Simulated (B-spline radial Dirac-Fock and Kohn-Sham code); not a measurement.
**The M4-N45N45 Auger spectrum of Ac⁵⁺**

System: Ac⁵⁺, 1s2 2s2 2p6 3s2 3p6 3d10 4s2 4p6 4d10 4f14 5s2 5p6 5d10 6s2 6p4.

Model: ΔSCF Dirac-Fock with Breit, self-energy and vacuum polarisation, finite nucleus, configuration average. Program: a B-spline atomic structure program. The two-hole levels come from diagonalising the Coulomb interaction among the jj configurations; intensities are independent-particle Coulomb rates. Kinetic energies are from the vacuum level. No correlation. Open outer shells are spectators and are not coupled to the holes.

```
kinetic energy (eV)  J  leading jj holes (weight)  leading LS term (weight)
             1900.6  0                N4N4 (0.99)                ¹S0 (0.51)
             1912.0  2                N4N4 (0.99)                ³F2 (0.60)
             1942.8  4                N4N5 (0.99)                ¹G4 (0.86)
             1943.6  1                N4N5 (1.00)                ³P1 (1.00)
             1945.6  2                N4N5 (0.99)                ³P2 (0.51)
             1950.0  3                N4N5 (1.00)                ³F3 (1.00)
             1971.2  0                N5N5 (0.99)                ³P0 (0.51)
             1980.3  2                N5N5 (1.00)                ¹D2 (0.49)
             1984.4  4                N5N5 (0.99)                ³F4 (0.86)
```

The intensity is shared as follows: 1942.8 eV 29.0 %, 1912.0 eV 25.6 %, 1950.0 eV 14.4 %, 1945.6 eV 13.2 %, 1943.6 eV 8.9 %, 1900.6 eV 8.4 %, 1980.3 eV 0.4 %, 1984.4 eV 0.1 %, 1971.2 eV 0.0 %.

The strongest line, by its leading LS label ¹G4, lies at 1942.8 eV. The mean weight of the leading component is 0.99 in jj and 0.70 in LS coupling, so jj labels describe these levels better.

Run: 46 s of CPU time on 1 thread of Intel(R) Xeon(R) 6975P-C (shared host), peak memory 0.62 GiB.

Values without a named source are computed, but for edge energies of neutral atoms, which are taken from tables.
